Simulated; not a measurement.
Ts I, configuration [Rn] 5f14 6d10 7s1.75 7p5 7d0.25 (fractional occupations, a model configuration).

Calculated with a radial shooting solver on a logarithmic mesh with Libxc functionals: scalar-relativistic Kohn-Sham, LDA (Slater exchange, Perdew-Wang correlation), spin-polarised, spherical densities, point nucleus; open shells are filled with parallel spins first (spin-orbit coupling, left out, can overturn this in heavy ions).

Energy parts (eV):
part                       energy
total                 -1446499.35
kinetic                2070975.29
electron-nucleus      -4000507.51
Hartree                 502676.61
exchange-correlation    -19643.74

Orbitals (lengths in bohr, moments of r in powers of bohr):
orbital  occ.  eigenvalue (eV)    <1/r>
1s up       1        -220090.4    222.3
1s down     1        -220090.4    222.3
2s up       1        -45931.02    52.02
2s down     1        -45931.01    52.02
2p up       3        -32802.22    33.36
2p down     3        -32802.21    33.36
3s up       1        -12441.28    18.03
3s down     1        -12441.27    18.03
3p up       3        -8972.896    13.08
3p down     3        -8972.884    13.08
3d up       5        -7160.050    11.66
3d down     5        -7160.038    11.66
4s up       1        -3647.200    7.779
4s down     1        -3647.184    7.779
4p up       3        -2532.103    5.980
4p down     3        -2532.086    5.980
4d up       5        -1844.454    5.319
4d down     5        -1844.436    5.319
4f up       7        -1230.080    4.942
4f down     7        -1230.063    4.942
5s up       1        -1002.605    3.689
5s down     1        -1002.579    3.689
5p up       3        -627.2672    2.893
5p down     3        -627.2382    2.893
5d up       5        -372.0354    2.477
5d down     5        -371.9999    2.477
6s up       1        -212.7181    1.720
6s down     1        -212.6534    1.720
5f up       7        -142.0464    2.066
5f down     7        -142.0020    2.066
6p up       3        -105.2843    1.299
6p down     3        -105.1889    1.300
6d up       5         -33.3690   0.9620
6d down     5         -33.1400   0.9646
7s up       1         -27.5897   0.7051
7s down  0.75         -27.1206   0.7074
7p up       3          -8.0842   0.4538
7p down     2          -7.5546   0.4506
7d up    0.25          -0.2862  0.06625
7d down     0          -0.2434  0.06023
6f up       0          -0.0729  0.03967
6f down     0          -0.0493  0.03815

The highest occupied level is 7d up at -0.286 eV. Summed over all electrons, <r^2> = 195.9 bohr^2, which gives a Langevin (diamagnetic) susceptibility term of -155 x 10^-6 cm^3/mol. Spin moment in Bohr magnetons: 1.5. The density falls to 0.001 e/bohr^3 at r = 4.77 bohr.

Timing: the run behind this took 0.77 s of wall time on one thread of Arm Neoverse N1. The host was shared with other jobs, which can slow a run.
